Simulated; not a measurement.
B₂C₃: single points at one geometry.

```yaml
crystal:
  periodic: [false, false, false]
  atoms:
    - {symbol: B, position_ang: [0.250085, -1.146106, -0.039326]}
    - {symbol: B, position_ang: [1.129858, 0.309580, -0.072818]}
    - {symbol: C, position_ang: [0.275851, 1.430878, 0.009623]}
    - {symbol: C, position_ang: [-1.138016, -0.908235, 0.060446]}
    - {symbol: C, position_ang: [-0.517777, 0.313882, 0.042075]}
basis:
  gaussian: {orbitals: def2-TZVP, initial_orbitals: start.molden}
hamiltonian: {xc: {name: B3LYP}, dispersion: d4}
scf: {omitted_lower_state_checks: [starts]}
output: {orbitals: {seedname: orbitals}}
```

The file start.molden holds the orbitals of an earlier run on this structure, at another level or in another basis.

```sh
$ dft run in.yaml --threads 2 --pin off --events-out ev --progress --plain --max-ram 4352MiB
```

Output, abridged:

```
Functional definition: B3LYP
878 factors; their error is unknown
mean field evaluation 1: about -4455.5235 eV, gradient 5.7e0 eV
mean field evaluation 2: about -4455.5785 eV, gradient 4.7e-2 eV
mean field evaluation 4: about -4455.5898 eV, gradient 1.6e-4 eV
mean field -4455.58980963 eV, -163.7399053967 hartree, gradient 2.1e-5 eV, S^2 0.000000; 0 other end points of the search recorded, 0 dependent functions left out
reference -4455.59003389 eV, -163.7399136382 hartree; 14, 14 occupied and 141, 141 virtual orbitals, 878 factors
Total energy: -4455.77819698 eV, -163.7468285040 hartree
Checks for a lower state left out: starts
```

It took 1.8 s on 2 threads of Arm Neoverse V1 on a shared host.

As the first input, with `gaussian: {orbitals: def2-SVP, initial_orbitals: start.molden}`, `hamiltonian: {xc: pbe, dispersion: d4}` (abridged; 0.65 s):

```
Functional definition: PBE
mean field -4445.26314974 eV, -163.3604076454 hartree, gradient 2.6e-5 eV, S^2 0.000000
Total energy: -4445.37700013 eV, -163.3645915700 hartree
Checks for a lower state left out: starts
```

As the first input, with `gaussian: {orbitals: def2-TZVPP, initial_orbitals: start.molden}`, `correlation: {method: ccsd_t}` and without the key `hamiltonian` (abridged; 26 s):

```
Functional definition: HF
mean field evaluation 16: about -4423.8229 eV, gradient 4.1e-2 eV
mean field -4425.82398791 eV, -162.6460316246 hartree, gradient 2.6e-6 eV, S^2 0.000000; 1 other end points of the search recorded, 0 dependent functions left out; unrestricted orbitals would lower it
mean field evaluation 32: about -4425.8766 eV, gradient 4.0e0 eV
mean field evaluation 64: about -4426.8823 eV, gradient 9.9e-3 eV
determinant -4425.82398791 eV, -162.6460316246 hartree, with singles and doubles -4443.65494832 eV, -163.3013073334 hartree
determinant -4423.82280728 eV, -162.5724895927 hartree, with singles and doubles -4440.45858991 eV, -163.1838433283 hartree
unrestricted determinant -4426.88232159 eV, -162.6849246699 hartree, S^2 1.2771
5 core orbitals not correlated: weight in the atoms' cores, before any rotation towards them, 1.000 or more for the frozen orbitals, at most 0.000 for the correlated occupied ones
second order -17.98358880 eV of doubles, -0.00000000 eV of singles
cycle   1  -17.58890211 eV  change   -9.4e-1 eV  update   2.6e-2
cycle   2  -17.65702032 eV  change   -6.8e-2 eV  update   6.5e-3
cycle   3  -17.64359157 eV  change    1.3e-2 eV  update   3.2e-3
cycle   4  -17.64477633 eV  change   -1.2e-3 eV  update   1.3e-3
cycle   5  -17.64573510 eV  change   -9.6e-4 eV  update   9.4e-4
cycle   6  -17.64631870 eV  change   -5.8e-4 eV  update   3.8e-4
cycle   7  -17.64658739 eV  change   -2.7e-4 eV  update   1.8e-4
cycle   8  -17.64680586 eV  change   -2.2e-4 eV  update   5.8e-5
cycle   9  -17.64685056 eV  change   -4.5e-5 eV  update   3.6e-5
cycle  10  -17.64683574 eV  change    1.5e-5 eV  update   2.3e-5
cycle  11  -17.64684092 eV  change   -5.2e-6 eV  update   1.4e-5
perturbative correction -1.55937191 eV, -0.0573058607 hartree
Total energy: -4445.03020075 eV, -163.3518469278 hartree
Checks for a lower state left out: starts
```

First input, but with `gaussian: {orbitals: def2-TZVPD, initial_orbitals: start.molden}`, `correlation: {method: ccsd_t}` and without the key `hamiltonian` (abridged; 48 s):

```
Functional definition: HF
mean field evaluation 16: about -4423.8344 eV, gradient 4.2e-2 eV
mean field -4425.83015189 eV, -162.6462581465 hartree, gradient 2.4e-6 eV, S^2 0.000000; 1 other end points of the search recorded, 0 dependent functions left out; unrestricted orbitals would lower it
mean field evaluation 32: about -4425.6807 eV, gradient 4.3e0 eV
mean field evaluation 64: about -4426.8592 eV, gradient 8.5e-1 eV
determinant -4425.83015189 eV, -162.6462581465 hartree, with singles and doubles -4443.70747020 eV, -163.3032374769 hartree
determinant -4423.83429880 eV, -162.5729118983 hartree, with singles and doubles -4440.51678013 eV, -163.1859817794 hartree
unrestricted determinant -4426.88671377 eV, -162.6850860795 hartree, S^2 1.2768
5 core orbitals not correlated: weight in the atoms' cores, before any rotation towards them, 1.000 or more for the frozen orbitals, at most 0.000 for the correlated occupied ones
second order -18.03013480 eV of doubles, -0.00000000 eV of singles
cycle   1  -17.62373840 eV  change   -9.6e-1 eV  update   2.7e-2
cycle   2  -17.69371014 eV  change   -7.0e-2 eV  update   6.8e-3
cycle   3  -17.68062473 eV  change    1.3e-2 eV  update   3.3e-3
cycle   4  -17.68174590 eV  change   -1.1e-3 eV  update   1.4e-3
cycle   5  -17.68258634 eV  change   -8.4e-4 eV  update   9.4e-4
cycle   6  -17.68328162 eV  change   -7.0e-4 eV  update   4.0e-4
cycle   7  -17.68352706 eV  change   -2.5e-4 eV  update   1.9e-4
cycle   8  -17.68373558 eV  change   -2.1e-4 eV  update   5.9e-5
cycle   9  -17.68378321 eV  change   -4.8e-5 eV  update   3.6e-5
cycle  10  -17.68376506 eV  change    1.8e-5 eV  update   2.4e-5
cycle  11  -17.68377297 eV  change   -7.9e-6 eV  update   1.5e-5
perturbative correction -1.56455435 eV, -0.0574963118 hartree
Total energy: -4445.07847921 eV, -163.3536211286 hartree
Checks for a lower state left out: starts
```

As the first input, with `hamiltonian: {xc: lda}` (abridged; 0.85 s):

```
Functional definition: SPW92
mean field -4412.53257928 eV, -162.1575813667 hartree, gradient 1.5e-5 eV, S^2 0.000000
Total energy: -4412.53261353 eV, -162.1575826251 hartree
Checks for a lower state left out: starts
```

As the first input, with `gaussian: {orbitals: def2-TZVPD, initial_orbitals: start.molden}`, `hamiltonian: {xc: pbe, dispersion: d4}` (abridged; 2 s):

```
Functional definition: PBE
mean field -4449.99895445 eV, -163.5344452584 hartree, gradient 1.0e-5 eV, S^2 0.000000
Total energy: -4450.11281774 eV, -163.5386296570 hartree
Checks for a lower state left out: starts
```

First input, but with `gaussian: {orbitals: "def2-QZVPP.json", initial_orbitals: start.molden}`, `correlation: {method: mp2}` and without the key `hamiltonian` (abridged; 21 s):

```
Functional definition: HF
mean field -4425.99504231 eV, -162.6523177576 hartree, gradient 2.5e-6 eV, S^2 0.000000; unrestricted orbitals would lower it
mean field evaluation 16: about -4426.0904 eV, gradient 5.1e0 eV
unrestricted determinant -4427.05255686 eV, -162.6911807008 hartree, S^2 1.2787
5 core orbitals not correlated: weight in the atoms' cores, before any rotation towards them, 1.000 or more for the frozen orbitals, at most 0.000 for the correlated occupied ones
second order -19.03002252 eV of doubles, -0.00000000 eV of singles
Total energy: -4445.02506483 eV, -163.3516581862 hartree
Checks for a lower state left out: starts
```

Geometry: r2SCAN-D4/def2-SVP.

B3LYP takes the VWN-RPA correlation. Correlated methods freeze 5 core orbitals. At CCSD(T)/def2-TZVPP, CCSD(T)/def2-TZVPD T1 of the charge 0 singlet is large (up to 0.034), so the single-reference result is doubtful. At CCSD(T)/def2-TZVPP, CCSD(T)/def2-TZVPD, MP2/def2-QZVPP the restricted singlet (for correlated methods, its reference) is unstable: a solution with broken spin symmetry lies lower. The structure comes from a short search, and lower isomers may exist.
